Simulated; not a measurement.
Input (CCSD(T)/aug-cc-pVDZ):

Input:
```yaml
crystal:
  periodic: [false, false, false]
  atoms:
    - {symbol: C, position_ang: [-0.63163360, 0.23047242, 0.02745480]}
    - {symbol: N, position_ang: [0.56164908, -0.20493625, -0.02441283]}
    - {symbol: H, position_ang: [-1.46106849, -0.46734349, -0.01134229]}
    - {symbol: H, position_ang: [-0.81208885, 1.29678017, 0.11014810]}
    - {symbol: H, position_ang: [1.36386217, 0.42161568, 0.00949276]}
    - {symbol: H, position_ang: [0.76755320, -1.19933311, -0.10213757]}
basis:
  gaussian:
    orbitals: aug-cc-pVDZ
total_charge: 1
magnetization: {spin_polarized: false}
correlation: {method: ccsd_t, electrons: outside_noble_gas}
output: {forces: true}
```

Output:

```
WARN dft: RAYON_NUM_THREADS=1 ignored (pool sized by the plan → 1); use --threads N
Functional definition: HF
integrals: 0.07 GiB planned
802 factors; integrals over basis functions are off by at most 5.8e-4 eV
mean field: 0.16 GiB planned
mean field evaluation 1: about -2565.0229 eV, gradient 4.3e1 eV
mean field evaluation 2: about -2565.0227 eV, gradient 4.3e1 eV
mean field evaluation 4: about -2568.7183 eV, gradient 3.1e0 eV
mean field evaluation 8: about -2568.7432 eV, gradient 2.3e-5 eV
mean field evaluation 16: about -2568.7441 eV, gradient 7.6e-2 eV
mean field -2568.74317955 eV, -94.3995706920 hartree, gradient 1.9e-6 eV, S^2 0.000000; 0 other end points of the search recorded, 0 dependent functions left out
2 core orbitals not correlated
reference -2568.74317955 eV, -94.3995706920 hartree; 6, 6 occupied and 74, 74 virtual orbitals, 802 factors
densities: 0.33 GiB planned
second order -8.19803663 eV of doubles, -0.00000000 eV of singles
coupled cluster: 0.23 GiB planned
cycle   1  -8.60683400 eV  change   -4.1e-1 eV  update   6.7e-2
cycle   2  -8.85665113 eV  change   -2.5e-1 eV  update   2.2e-2
cycle   3  -8.91869911 eV  change   -6.2e-2 eV  update   1.3e-2
cycle   4  -8.91287184 eV  change    5.8e-3 eV  update   4.0e-3
cycle   5  -8.91389978 eV  change   -1.0e-3 eV  update   1.2e-3
cycle   6  -8.91341611 eV  change    4.8e-4 eV  update   2.5e-4
cycle   7  -8.91331819 eV  change    9.8e-5 eV  update   6.1e-5
cycle   8  -8.91329898 eV  change    1.9e-5 eV  update   1.8e-5
cycle   9  -8.91328906 eV  change    9.9e-6 eV  update   4.3e-6
perturbative correction -0.28379812 eV, -0.0104293886 hartree
the calculation of the forces begins
Total energy: -2577.94026674 eV, -94.7375574120 hartree
Atom 0 at    -0.631634     0.230472     0.027455 Å, force    -1.088341     0.397117     0.047306 eV/Å
Atom 1 at     0.561649    -0.204936    -0.024413 Å, force     1.230612    -0.449029    -0.053490 eV/Å
Atom 2 at    -1.461068    -0.467343    -0.011342 Å, force    -0.312595    -0.295760    -0.017073 eV/Å
Atom 3 at    -0.812089     1.296780     0.110148 Å, force    -0.046753     0.426880     0.032693 eV/Å
Atom 4 at     1.363862     0.421616     0.009493 Å, force     0.190701     0.183738     0.010663 eV/Å
Atom 5 at     0.767553    -1.199333    -0.102138 Å, force     0.026376    -0.262946    -0.020099 eV/Å
Dipole moment:     0.103737    -0.037852    -0.004509 e Å
```
